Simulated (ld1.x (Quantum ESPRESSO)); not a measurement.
**Building the RRKJ potential for manganese (Wu–Cohen, fully relativistic).**

Mn, norm-conserving RRKJ (Kleinman–Bylander form), made with ld1.x (Quantum ESPRESSO) 7.5 (Wu–Cohen, fully relativistic). Core [Ne], reference 3s2 3p6 3d5.5 4s1.5 4p0. Waves: 3p (bound): rc 1.40 bohr; 3d (bound): rc 1.15 bohr; 3s (bound): rc 1.30 bohr. Local part: the s channel. Core correction: Bessel-smoothed model core, default radius (core density twice the valence density).

Open shells are filled in proportion to 2j + 1 (rel_dist='average').

Occupied shells without a wave of their own: 4s. They enter only through the test configuration that unscreens the potential, and ld1.x also counts them in the model core charge.

Question: Does the generator finish with these settings?

Answer: Yes, a potential is produced.

Question: What does a ghost test show?

Answer: No extra level below or beside the all-electron valence levels (p1/2, p3/2, d3/2, d5/2, s, f tested).

Question: Tests: 3s2 3p6 3d5 4s2 4p0; 3s2 3p6 3d5 4s1 4p0; 3s2 3p6 3d5 4s0 4p0; 3s2 3p6 3d5 4s1.5 4p0; 3s2 3p6 3d4 4s2 4p1; 3s2 3p6 3d6 4s0 4p0; 3s2 3p6 3d4 4s0 4p0. Which has the largest error in its energy relative to the reference configuration, and how large is it?

Answer: 3s2 3p6 3d4 4s0 4p0, with -3144 meV (all-electron minus pseudo) on +56.92 eV.

ld1.x takes every shell without a wave as core, so the model core holds the 4s electrons as well and exchange and correlation see them twice. This cancels in the reference configuration, but the file is broken for other ones, and its errors say nothing about a proper core correction.

The calculation behind this needed 1.9 s on one thread (processor not recorded).
